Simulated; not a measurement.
Harmonic frequencies (cm⁻¹) at PBE0-D4/def2-TZVP from the program: 14, 38, 67, 190, 249, 288, 370, 375, 505, 675, 734, 736, 821, 920, 956, 958, 992, 1162, 1565, 2217, 2218, 2221, 3625, 3717.

Each molecule was computed in one conformer, which needn't be the lowest.

Q: Which molecule is it?
A. `[NH2][Al]([F])[O][SiH3]`
B. `C[O][Al]([OH])[Br]`
C. `C=C[CH2][Al]([F])[F]`
D. `C[S][AlH][Cl]`

A: A.

Wall-clock times of runs on species here: PBE0-D4/def2-TZVP vibrational analysis (4 runs), 1.8 to 2.7 min each. They ran on 2 to 4 threads of various Arm Neoverse and Intel Xeon processors (where recorded). Some shared hosts; development build.
